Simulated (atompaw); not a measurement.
## Pseudopotential generation for Ra: PAW (atompaw), PBEsol, scalar-relativistic.

* Element: radium
* Generator: atompaw 4.2.0.5
* Type: PAW
* Functional: PBEsol
* Relativity: scalar-relativistic
* Frozen core: [Rn]
* Valence charge: 2
* Reference configuration: 6d0 7s2 7p0
* Partial waves: 7s (bound): rc 3.00 bohr; 7s channel at 2.55 Ry: rc 3.00 bohr; 7p (bound, empty): rc 3.00 bohr; 7p channel at 1.4 Ry: rc 3.00 bohr; 6d (bound, empty): rc 3.00 bohr; 6d channel at 0.85 Ry: rc 3.00 bohr
* Local potential: bessel scheme, radius 2.00 bohr
* Core correction: smooth core density matched at 2.80 bohr
* Augmentation charge: sinc compensation charge, radius 2.40 bohr; PAW radius 3.00 bohr; waves and projectors: custom polynom2 7 10 vanderbiltortho

All-electron outer shells of the reference configuration (PBEsol, scalar-relativistic, ld1.x):

| shell | level (eV) | outermost node (bohr) | outermost maximum (bohr) |
| --- | --- | --- | --- |
| 6s | -35.03 | 0.86 | 1.51 |
| 6p | -16.60 | 0.98 | 1.84 |
| 7s | -3.31 | 2.00 | 4.10 |
| 6d | -1.33 | 1.22 | 3.03 |
| 7p | -0.99 | 2.56 | 5.67 |

What the tests gave:

* Cutoffs needed: 6 Ry and 12 Ry (the cutoffs (Ry, on a coarse ladder) from which the occupation-weighted sum of valence levels, in a spherical-Bessel basis at the reference potential, stays within 10 and 1 mRy of its value at 400 Ry)
* Ghost test: ghost states, extra bound levels that the all-electron valence spectrum of the same l lacks: s at -36.7 eV, p at -16.6 eV; a true bound ghost makes a file unfit for plane-wave use (spherical-Bessel basis up to 400 Ry, 20 bohr box)
* Lowest eigenvalue of the overlap operator: 0.25 (s channel)
* Overlap eigenvalues printed by atompaw (projector basis): 0.0231, 0.273, 3.55, 187, 1.37e+03, 4.47e+03
* Share of each valence orbital outside the PAW sphere: 7s 88 %, 7p 97 %, 6d 71 %

Generation and tests took about 9.2 s on one core of a shared server CPU.
